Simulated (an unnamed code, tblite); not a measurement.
Removing and adding an electron: C₉H₂₈Si₁₃, a nanocrystal cut from zinc blende SiC (hydrogen-capped). Total charge 0; singlet. Geometry: PBE-D4/def2-SVP. The unnamed code, gas phase; energy differences of separate SCF runs; the oxidised species was run as a doublet alone; the reduced species was run as a doublet alone.

```xyz
50

Si    1.1277   -0.6580    3.0831
Si    2.8620    1.1829    1.2726
Si   -1.9504   -0.2000    3.3006
Si   -0.8383   -2.6973    1.7976
Si    0.8828   -0.8435   -0.0126
Si   -1.0705   -2.8948   -1.2979
Si   -2.1787   -0.3919    0.1884
Si    0.6630   -1.0524   -3.1086
Si   -0.2110    1.6483    1.4745
Si    1.5363    3.5021   -0.3380
Si   -0.4436    1.4509   -1.6230
Si    2.6294    0.9859   -1.8234
Si   -2.4175   -0.5972   -2.9221
C    -0.5671   -1.5000    3.2470
C     1.1717    0.3333    1.4615
C     2.8826    2.1629   -0.3543
C    -1.8820    0.7643    1.6668
C    -0.8045   -1.7158    0.1697
C     0.9381    0.1353   -1.6498
C    -1.0289   -1.8926   -2.9109
C    -2.1161    0.5654   -1.4518
C    -0.1348    2.6196   -0.1569
H     1.3666    0.2697    4.2488
H     2.2247   -1.6936    3.0761
H     3.9555    0.1435    1.2680
H     3.0973    2.1055    2.4430
H    -1.7502    0.7326    4.4695
H    -3.2937   -0.8680    3.4601
H     0.2448   -3.7474    1.7806
H    -2.1675   -3.3974    1.9380
H     1.9748   -1.8868   -0.0283
H     0.0130   -3.9445   -1.3092
H    -2.3992   -3.5942   -1.1498
H    -3.5204   -1.0697    0.3325
H     1.7592   -2.0886   -3.1343
H     0.7167   -0.2814   -4.4045
H     0.0061    2.5867    2.6376
H     1.7549    4.4530    0.8126
H     1.5729    4.3002   -1.6178
H    -0.4107    2.2333   -2.9143
H     3.7214   -0.0546   -1.8511
H     2.6788    1.7515   -3.1226
H    -3.7628   -1.2678   -2.7935
H    -2.4030    0.1779   -4.2163
H    -0.5806   -2.0843    4.1947
H     3.8783    2.6502   -0.4601
H    -2.6868    1.5349    1.6756
H    -1.1775   -2.5917   -3.7647
H    -2.9206    1.3362   -1.4381
H    -0.9423    3.3874   -0.1451
```

The xTB rows come from tblite. Single mean-field runs in def2-TZVP are fitted with def2-universal-jkfit.

| level | −HOMO (eV) | vertical IE (eV) | −LUMO (eV) | vertical EA (eV) | HOMO–LUMO gap (eV) | IE − EA (eV) | remarks |
| --- | --- | --- | --- | --- | --- | --- | --- |
| GFN1-xTB | 10.47 | 12.00 | 6.03 | 4.54 | 4.44 | 7.46 | – |
| PBE-D4/def2-TZVP | 6.58 | – | 1.82 | 0.46 | 4.76 | – | HOMO above zero (-1 doublet) |
| PBE0-D4/def2-TZVP | 7.69 | 8.89 | 1.04 | 0.13 | 6.66 | 8.76 | HOMO above zero (-1 doublet) |

(1) Estimate the rows for GFN2-xTB, r2SCAN0-D4/def2-TZVP.

Answers

(1) 
```
               level  −HOMO (eV)  vertical IE (eV)  −LUMO (eV)  vertical EA (eV)  HOMO–LUMO gap (eV)  IE − EA (eV)                       remarks
            GFN2-xTB        9.75             11.38        5.57              4.02                4.18          7.36                             –
r2SCAN0-D4/def2-TZVP        7.86              8.98        0.91             -0.02                6.96          9.00  HOMO above zero (-1 doublet)
```

Relaxing the oxidised species (PBE-D4/def2-SVP) changes its energy by -0.14 eV at PBE0-D4/def2-TZVP, so the adiabatic ionisation energy to this nearest minimum is 8.75 eV.  Run but left out: PBE-D4/def2-TZVP (charge +1 doublet: an occupied level 0.02 eV above an empty one).   A HOMO above zero means that the electron is unbound at that level or that self-interaction error raises the level; the energy of removing that electron tells which. Raw xTB energy differences between charge states are shifted by several eV; the methods need an empirical correction for them. Sets without diffuse functions give affinities that are too small. A negative affinity means that the extra electron isn't bound; its size then hangs on the basis.

Wall-clock times with 50 atoms in the input: PBE-D4/def2-TZVP single point in the unnamed code (2 runs), 12 to 15 s each on one NVIDIA H100 GPU, with 2 threads; PBE0-D4/def2-TZVP single point in the unnamed code (4 runs), 19 s to 1.7 min each on one NVIDIA H100 GPU, with 2 threads; r2SCAN0-D4/def2-TZVP single point in the unnamed code (3 runs), 13 to 63 s each on one NVIDIA H100 GPU, with 2 threads. They ran on 2 threads of AMD EPYC 7R13, plus one NVIDIA H100 GPU. The times give a sense of scale, and aren't a controlled comparison. The hosts and some GPUs were shared, so the times are rough. The unnamed code was a development build.
